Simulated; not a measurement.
CH$_{4}$Cl$_{2}$GeS (`[SH][GeH2][CH](Cl)Cl`) at its PBE0-D4/def2-TZVP geometry, where that method's forces vanish. Charge 0, multiplicity 1.

```
atom   x (Å)   y (Å)   z (Å)
  S1   0.794   0.716   2.054
 Ge2  -0.556  -0.363   0.683
  C3  -0.134   0.149  -1.190
 Cl4   1.544  -0.297  -1.558
 Cl5  -0.427   1.870  -1.458
  H6   1.896   0.118   1.570
  H7  -1.984   0.084   1.017
  H8  -0.376  -1.886   0.782
  H9  -0.758  -0.393  -1.898
```

Question: For each bond, give half the difference of the two atoms' forces along it (eV/Å; positive pushes the atoms apart) under PBE-D4, r2SCAN-D4, B3LYP-D4, ωB97M-V in def2-TZVPP. (Best estimate.)

Answer: the program gave:
| bond | length (Å) | PBE-D4 | r2SCAN-D4 | B3LYP-D4 | ωB97M-V |
| --- | --- | --- | --- | --- | --- |
| S1–Ge2 | 2.205 | 0.17 | 0.03 | 0.23 | 0.06 |
| S1–H6 | 1.344 | 0.26 | 0.02 | -0.03 | -0.10 |
| Ge2–C3 | 1.987 | 0.02 | -0.02 | 0.04 | -0.07 |
| Ge2–H7 | 1.533 | 0.06 | -0.05 | -0.08 | -0.08 |
| Ge2–H8 | 1.537 | 0.05 | -0.05 | -0.08 | -0.10 |
| C3–Cl4 | 1.775 | 0.23 | 0.22 | 0.31 | 0.14 |
| C3–Cl5 | 1.766 | 0.22 | 0.21 | 0.31 | 0.16 |
| C3–H9 | 1.088 | 0.09 | -0.09 | -0.23 | -0.16 |

B3LYP here is the variant with VWN-RPA as its local correlation; programs differ in this.

Wall-clock times of runs on this molecule (9 atoms): PBE-D4/def2-TZVPP single point, 3.7 s; PBE0-D4/def2-TZVPP single point, 6 s; r2SCAN-D4/def2-TZVPP single point, 8 s; B3LYP-D4/def2-TZVPP single point, 9 s; wB97M-V/def2-TZVPP single point, 21 s; PBE0-D4/def2-TZVP relaxation, 60 s. They ran on 4 threads of Arm Neoverse V1. The hosts were shared with other jobs. The program was a development build.
